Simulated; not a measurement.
`[SiH3]O[SiH2][GaH2]` + `PP` → `P[PH][GaH2]` + `[SiH3]O[SiH3]` at 700 K and 1 bar (cleavage of the Ga–Si bond).

Isolated molecules relaxed with PBE0-D4/def2-TZVP; ΔE leaves out vibrations. CCSD(T)/CBS adds triple-zeta CCSD(T) − MP2 to the extrapolated MP2 energy (def2 sets, frozen cores). This one scheme is used for every species. For Ga outer-core shells are correlated without core-valence functions, which leaves a few kJ/mol of doubt a bond. Scalar relativity is left out up to krypton. One conformer a species, not always the lowest.

```json
{"species": "`[SiH3]O[SiH2][GaH2]`", "CCSD(T)/CBS energy (Eh)": "-2581.53792", "H − E (kJ/mol)": "248.4", "S (J/(mol·K))": "505.5"}
{"species": "`PP`", "CCSD(T)/CBS energy (Eh)": "-684.26248", "H − E (kJ/mol)": "137.7", "S (J/(mol·K))": "339.9"}
{"species": "`P[PH][GaH2]`", "CCSD(T)/CBS energy (Eh)": "-2608.80809", "H − E (kJ/mol)": "176.7", "S (J/(mol·K))": "434.8"}
{"species": "`[SiH3]O[SiH3]`", "CCSD(T)/CBS energy (Eh)": "-657.01000", "H − E (kJ/mol)": "210.4", "S (J/(mol·K))": "431.2"}
```

H − E and S are ideal-gas, rigid-rotor, harmonic terms from PBE0-D4/def2-TZVP, for one conformer and one mirror image of each species. 1 Eh = 2625.50 kJ/mol, R = 8.31446 J/(mol·K).

Task: By hand: ΔE, ΔH, ΔS and ΔG.

Result: ΔE = (-2608.80809) + (-657.01000) − (-2581.53792) − (-684.26248) = -0.01769 Eh = -46.4 kJ/mol. Δ(H − E) = 176.7 + 210.4 − 248.4 − 137.7 = 1.0, so ΔH = -45.4 kJ/mol. ΔS = 434.8 + 431.2 − 505.5 − 339.9 = 20.6 J/(mol·K). ΔG = -45.4 − 700 × (20.6)/1000 = -59.8 kJ/mol.

Task: By hand: the equilibrium constant, and the temperature at which ΔG would vanish if ΔH and ΔS stayed fixed.

Result: log₁₀ K = −ΔG/(RT ln 10) = 4.5. ΔH and −TΔS have one sign here, so there is no such temperature.

ΔH outweighs TΔS. A doubt of 5 kJ/mol in ΔE shifts log₁₀ K by 0.4 here. Other conformers and mirror images would add mixing entropy, several J/(mol·K) or more a flexible species. Modes under 60 cm⁻¹, often nearly free rotors, make the harmonic entropy too high. These are equilibria of isolated gas molecules and say nothing of rates. Largest T1 diagnostic: 0.014 (customary marks: 0.02 for closed shells, 0.045 for open ones).

Wall times of runs on species here (6 to 11 atoms): PBE0-D4/def2-TZVP relaxation (4 runs), 6.5 to 72 s each; PBE0-D4/def2-TZVP vibrational analysis (4 runs), 17 s to 2.3 min each. They ran on 2 to 4 threads of Arm Neoverse V2 or Intel Xeon at 2.6 GHz (where recorded). Some hosts were shared, so the times are rough. The program was a development build.
